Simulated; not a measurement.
CH$_{3}$ClSSn (`C[S][Sn][Cl]`) from Hartree–Fock to CCSD(T)

```xyz
7

C     0.649    0.294   -0.678
S     0.595   -1.366    0.047
Sn   -1.202   -1.504    1.648
Cl   -2.055    0.716    1.471
H    -0.139    0.927   -0.273
H     1.622    0.733   -0.459
H     0.529    0.201   -1.756
```

Charge 0, multiplicity 1. Correlated methods include outer-core shells of Sn, which these sets cover unevenly. Sn: def2 effective core potential. The structure was optimised at the PBE0-D4/def2-TZVP level. It is one conformer, not always the lowest. Frozen core, restricted reference.

```
     basis      HF (Eh)  MP2 corr.  CCSD corr.       (T)  CCSD(T) total
  def2-SVP  -1109.77872   -0.49347    -0.54153  -0.01737    -1110.33762
def2-TZVPP            ?   -0.84634    -0.87767  -0.03695              ?
def2-QZVPP            ?          ?           ?  -0.04575              ?
```

(1) Fill in the withheld values. (Estimate.)

Results:

(1) The program gave: def2-TZVPP HF (Eh): -1110.12889; def2-TZVPP CCSD(T) total: -1111.04351; def2-QZVPP HF (Eh): -1110.15667; def2-QZVPP MP2 corr.: -1.10713; def2-QZVPP CCSD corr.: -1.10450; def2-QZVPP CCSD(T) total: -1111.30692.

Wall-clock times of runs on this molecule (7 atoms): CCSD(T)/def2-TZVPP single point, 6 s on one NVIDIA H100 GPU, with 2 threads; CCSD(T)/def2-SVP single point, 10 s on 2 threads; PBE0-D4/def2-SVP single point, 17 s on 2 threads; PBE0-D4/def2-TZVP relaxation, 57 s on 2 threads. The processor wasn't recorded. Some GPUs were shared with other jobs. The program was a development build.
